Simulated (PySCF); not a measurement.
A geometry optimisation, step by step.

Compound: C₂H₈O₂Si.
Bonds: C1–O2, O2–Si3, Si3–O4, O4–C5. Hydrogens: H6, H7, H8 on C1; H9, H10 on Si3; H11, H12, H13 on C5.

Computed by this run: PBE0-D3(BJ)/def2-SVP geometry optimisation, gas phase (PySCF); density fitting, grid level 1; the optimiser is geomeTRIC in internal coordinates, started from a GFN2-xTB structure. 5 of its 26 geometries are shown. The frame can shift and turn from step to step; on so coarse a grid that alone can change the energy by a few meV, and forces under 0.02 eV/Å are noise.

Step 0: E = -14159.8174 eV, largest atomic force 1.233 eV/Å
```
atom  x, y, z in Å  |  force x, y, z in eV/Å
C1      2.569   -0.139    0.317   -0.275   0.056   0.059
O2      1.220    0.018    0.614    1.010   0.046   0.697
Si3     0.004   -0.080   -0.439   -0.007  -0.085  -0.485
O4     -1.222    0.229    0.556   -1.008   0.229   0.672
C5     -2.577    0.246    0.244    0.281  -0.030   0.185
H6      2.754   -1.095   -0.180    0.252  -0.382  -0.137
H7      3.131   -0.105    1.251    0.290  -0.013   0.191
H8      2.917    0.661   -0.342    0.306   0.282  -0.204
H9      0.111    0.918   -1.511    0.046   0.400  -0.437
H10    -0.081   -1.409   -1.058   -0.039  -0.547  -0.247
H11    -2.746    0.268   -0.834   -0.272   0.050  -0.458
H12    -3.060   -0.644    0.655   -0.299  -0.250   0.086
H13    -3.029    1.133    0.691   -0.284   0.244   0.079
```

Step 6: E = -14159.9774 eV, largest atomic force 0.368 eV/Å
```
atom  x, y, z in Å  |  force x, y, z in eV/Å
C1      2.622   -0.116    0.253    0.113  -0.019   0.024
O2      1.311    0.108    0.678   -0.135  -0.001  -0.116
Si3    -0.011   -0.138   -0.289    0.002   0.061   0.363
O4     -1.313    0.147    0.694    0.136  -0.020  -0.166
C5     -2.614    0.278    0.201   -0.117   0.037   0.023
H6      2.792   -1.166   -0.052   -0.005  -0.003  -0.006
H7      3.307    0.104    1.086   -0.006   0.001   0.004
H8      2.906    0.535   -0.595   -0.002   0.004  -0.003
H9     -0.031    0.828   -1.429   -0.006  -0.017  -0.075
H10    -0.007   -1.543   -0.796    0.007  -0.022  -0.068
H11    -2.652    0.773   -0.789    0.014   0.004   0.006
H12    -3.115   -0.703    0.106    0.001  -0.007  -0.004
H13    -3.204    0.893    0.898    0.001  -0.017   0.018
```

Step 12: E = -14159.9984 eV, largest atomic force 0.258 eV/Å
```
atom  x, y, z in Å  |  force x, y, z in eV/Å
C1      2.624   -0.039    0.248    0.198  -0.089  -0.018
O2      1.295    0.338    0.412   -0.191   0.087  -0.040
Si3    -0.015   -0.206   -0.435    0.003   0.102   0.208
O4     -1.298   -0.066    0.591    0.210  -0.137   0.059
C5     -2.613    0.273    0.293   -0.202   0.076  -0.084
H6      2.747   -1.136    0.174   -0.012   0.005  -0.007
H7      3.204    0.304    1.119   -0.010  -0.002   0.003
H8      3.079    0.412   -0.654   -0.012   0.006   0.003
H9     -0.286    0.640   -1.636    0.009  -0.026  -0.072
H10     0.235   -1.629   -0.813   -0.006  -0.021  -0.065
H11    -2.684    1.181   -0.336    0.011  -0.020  -0.002
H12    -3.147   -0.543   -0.230    0.002   0.009   0.013
H13    -3.151    0.473    1.232   -0.002   0.008   0.001
```

Step 19: E = -14160.1256 eV, largest atomic force 0.125 eV/Å
```
atom  x, y, z in Å  |  force x, y, z in eV/Å
C1      2.294    0.219    0.272   -0.029  -0.037  -0.021
O2      1.212    0.605   -0.528    0.011   0.115  -0.047
Si3    -0.065   -0.346   -0.972   -0.020  -0.051   0.036
O4     -1.114   -0.663    0.270   -0.034  -0.064  -0.043
C5     -2.219    0.114    0.643    0.079   0.007  -0.015
H6      2.551   -0.850    0.144    0.003   0.010   0.005
H7      2.082    0.393    1.340    0.001  -0.013   0.016
H8      3.179    0.814   -0.004   -0.007   0.007   0.001
H9     -0.796    0.402   -2.032    0.056   0.036   0.005
H10     0.464   -1.663   -1.428   -0.039  -0.018   0.055
H11    -2.481    0.864   -0.125   -0.026   0.016   0.012
H12    -3.094   -0.537    0.796   -0.006  -0.013   0.009
H13    -2.022    0.648    1.589    0.012   0.004  -0.012
```

Step 25: E = -14160.1506 eV, largest atomic force under 0.02 eV/Å
```
atom  x, y, z in Å  |  force x, y, z in eV/Å
C1      2.105    0.262    0.323    0.001   0.004  -0.003
O2      1.123    0.615   -0.614   -0.006  -0.007  -0.004
Si3    -0.081   -0.407   -1.118    0.010   0.011   0.002
O4     -1.135   -0.794    0.101   -0.007  -0.016  -0.010
C5     -2.028    0.111    0.691   -0.004   0.006   0.009
H6      2.673   -0.633    0.008    0.002  -0.002   0.004
H7      1.670    0.056    1.317    0.002   0.001   0.002
H8      2.815    1.097    0.425    0.002   0.000  -0.001
H9     -0.782    0.336   -2.200   -0.002   0.001   0.001
H10     0.485   -1.711   -1.556    0.002  -0.003   0.001
H11    -2.583    0.699   -0.063   -0.002   0.002   0.002
H12    -2.761   -0.450    1.290    0.003  -0.001  -0.002
H13    -1.509    0.820    1.360   -0.002   0.004  -0.001
```

Problem. Summarise the path.

Solution. The energy falls by 7.68 kcal/mol from step 0 to step 25; nine tenths of that is first reached at step 19. It rises by more than 0.2 meV at step 16. The largest force goes from 1.233 to under 0.02 eV/Å. Among the bonds Si3–O4 changes most (a near tie, within 0.001 Å, with another), from 1.610 to 1.658 Å; the atoms move by 1.014 Å rms after alignment.

Problem. Follow the three bonds and two angles with the largest change from start to end.

Solution. 
```
step  E above end (kcal/mol)  largest force (eV/Å)  Si3–O4 (Å)  O2–Si3 (Å)  Si3–H10 (Å)  O2–Si3–O4 (°)  O4–Si3–H10 (°)
   0                    7.68                 1.233       1.610       1.612        1.468           99.1           112.9
   1                    4.51                 0.383       1.643       1.645        1.502          105.3           111.5
   2                    4.39                 0.171       1.646       1.647        1.500          104.9           111.4
   3                    4.32                 0.077       1.648       1.649        1.498          104.6           111.2
   4                    4.22                 0.242       1.652       1.652        1.496          104.5           111.2
   5                    4.11                 0.470       1.657       1.656        1.493          104.6           111.3
   7                    3.76                 0.155       1.651       1.650        1.499          105.5           112.2
   8                    3.72                 0.118       1.649       1.650        1.499          105.4           112.0
   9                    3.67                 0.056       1.648       1.650        1.497          105.1           111.7
  10                    3.65                 0.059       1.648       1.650        1.496          105.1           111.6
  11                    3.60                 0.130       1.648       1.651        1.495          105.2           111.6
  12                    3.51                 0.258       1.650       1.652        1.494          105.7           111.6
  13                    3.36                 0.333       1.651       1.652        1.493          106.5           111.6
  14                    2.73                 0.464       1.654       1.651        1.491          109.5           111.1
  15                    2.08                 0.385       1.660       1.649        1.492          113.5           110.4
  16                    3.76                 0.984       1.664       1.644        1.503          115.7           109.6
  17                    2.19                 0.663       1.663       1.646        1.500          115.1           109.5
  18                    1.04                 0.259       1.658       1.649        1.495          113.4           108.4
  20                    0.26                 0.079       1.655       1.656        1.488          114.1           104.5
  21                    0.19                 0.085       1.656       1.658        1.487          113.7           104.1
  22                    0.08                 0.126       1.658       1.659        1.489          113.4           104.1
  23                    0.02                 0.071       1.658       1.659        1.488          112.7           104.5
  24                    0.00                 0.025       1.658       1.659        1.488          112.6           104.8
  25                    0.00            under 0.02       1.658       1.658        1.488          112.5           104.7
```

What follows is the cost of the whole optimisation. Hardware: one thread, Intel Xeon Platinum 8259CL at 2.50 GHz (x86_64), shared host. Cost: 2.7 min, 0.45 GiB resident at most.
